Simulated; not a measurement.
C₉H₂₈Si₁₃, a nanocrystal cut from zinc blende SiC (hydrogen-capped). Total charge 0; singlet. Geometry PBE-D4/def2-SVP.

```xyz
50

Si    1.351    3.042    0.364
Si   -0.815    2.677   -1.839
Si    0.895    1.882    3.224
Si    3.014    0.597    1.329
Si    0.836    0.229   -0.860
Si    2.511   -2.213    0.093
Si    0.383   -0.939    1.977
Si    0.344   -2.578   -2.109
Si   -1.281    1.508    1.010
Si   -3.460    1.150   -1.203
Si   -1.785   -1.303   -0.227
Si   -1.318   -0.133   -3.075
Si   -0.116   -3.766    0.739
C     2.176    2.216    1.862
C     0.024    1.873   -0.333
C    -2.133    1.490   -2.519
C    -0.408    0.709    2.497
C     1.695   -0.584    0.637
C    -0.483   -0.951   -1.576
C     1.175   -3.373   -0.597
C    -0.915   -2.122    1.251
C    -2.591    0.342    0.278
H     0.712    4.346    0.771
H     2.380    3.336   -0.700
H     0.218    2.971   -2.899
H    -1.448    3.983   -1.426
H     0.251    3.172    3.667
H     1.557    1.253    4.425
H     4.054    0.873    0.272
H     3.703   -0.049    2.506
H     1.870    0.511   -1.924
H     3.552   -1.932   -0.962
H     3.201   -2.851    1.273
H     1.050   -1.582    3.169
H     1.369   -2.300   -3.181
H    -0.696   -3.507   -2.684
H    -1.932    2.802    1.437
H    -4.125    2.437   -0.783
H    -4.522    0.232   -1.754
H    -2.835   -2.237   -0.781
H    -0.290    0.140   -4.144
H    -2.354   -1.069   -3.649
H     0.541   -4.423    1.927
H    -1.160   -4.711    0.199
H     2.957    2.903    2.259
H    -2.612    1.966   -3.404
H    -1.172    0.498    3.280
H     1.663   -4.320   -0.921
H    -1.679   -2.328    2.037
H    -3.351    0.132    1.065
```

B3LYP takes the VWN-RPA correlation. Single mean-field runs in def2-SVP, def2-TZVP are fitted with def2-universal-jkfit.

(1) Estimate the orbital energies around the gap (eV) with PBE-D4/def2-SVP, r2SCAN-D4/def2-TZVP, r2SCANh-D4/def2-TZVP, B3LYP-D4/6-31G, PBE0-D4/def2-SVP.

## Answers

(1) 
```
orbital  PBE-D4/def2-SVP  r2SCAN-D4/def2-TZVP  r2SCANh-D4/def2-TZVP  B3LYP-D4/6-31G  PBE0-D4/def2-SVP
 HOMO−5            -6.93                -7.24                 -7.67           -7.80             -8.12
 HOMO−4            -6.93                -7.24                 -7.67           -7.80             -8.12
 HOMO−3            -6.87                -7.22                 -7.64           -7.68             -8.07
 HOMO−2            -6.77                -7.08                 -7.50           -7.60             -7.95
 HOMO−1            -6.52                -6.83                 -7.24           -7.26             -7.67
   HOMO            -6.52                -6.83                 -7.24           -7.26             -7.67
   LUMO            -1.56                -1.57                 -1.31           -0.45             -0.81
 LUMO+1            -1.40                -1.42                 -1.15           -0.20             -0.65
 LUMO+2            -1.40                -1.42                 -1.15           -0.20             -0.65
 LUMO+3            -0.35                -0.41                 -0.12            0.64              0.46
 LUMO+4            -0.35                -0.40                 -0.12            0.64              0.46
 LUMO+5            -0.15                -0.09                  0.20            0.83              0.69
```

Wall time of the runs with 50 atoms in the input: B3LYP-D4/6-31G single point, 9.5 s; r2SCANh-D4/def2-TZVP single point, 11 s; PBE-D4/def2-SVP single point, 12 s; PBE0-D4/def2-SVP single point, 12 s; r2SCAN-D4/def2-TZVP single point, 12 s. They ran on one NVIDIA H100 GPU, with 2 threads of AMD EPYC 7R13. Launch command: `dft run in.yaml --threads 2 --pin off --events-out ev --progress --plain --max-ram 32768MiB --backend cuda --devices 0, --max-vram 18GiB`. Each time covers all that its run computed. The hosts and some GPUs were shared, and the program was a development build.
